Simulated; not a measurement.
Th LXXX, 11 electrons, occupied as [Ne] 3s1.

Calculated with a radial shooting solver on a logarithmic mesh with Libxc functionals: scalar-relativistic Kohn-Sham, Slater X-alpha with alpha = 0.866, spin-polarised, spherical densities, point nucleus; open shells are filled with parallel spins first (spin-orbit coupling, left out, can overturn this in heavy ions).

Energy parts (eV):
part                   energy
total              -480782.75
kinetic             591840.01
electron-nucleus  -1097194.70
Hartree              30512.78
exchange             -5940.84

Orbitals (lengths in bohr, moments of r in powers of bohr; <r^-3> diverges for s and p1/2):
orbital  occ.  eigenvalue (eV)      <r^2>  <r^-3>       <r^4>
1s up       1        -118228.0  0.0002771       -   2.177e-07
1s down     1        -118218.6  0.0002771       -   2.177e-07
2s up       1        -28006.97   0.004042       -  0.00002828
2s down     1        -27997.82   0.004038       -  0.00002822
2p up       3        -24714.37   0.003537   44980  0.00002458
2p down     3        -24705.83   0.003533   45000  0.00002450
3s up       1        -11538.19    0.02259       -   0.0007488
3s down     0        -11481.16    0.02257       -   0.0007481

The highest occupied level is 3s up at -11538.2 eV. For comparison, the ionisation energy in NIST's Atomic Spectra Database is 11510 eV (theoretical). In exact Kohn-Sham theory the highest level is minus the ionisation energy, but local and semilocal functionals leave it too shallow, through self-interaction and a potential that decays too fast; potentials with the right tail come closer. Spin moment in Bohr magnetons: 1. The density falls to 0.001 e/bohr^3 at r = 0.40 bohr.

Run time: the calculation behind this needed 0.12 s of wall time on one thread (processor not recorded).
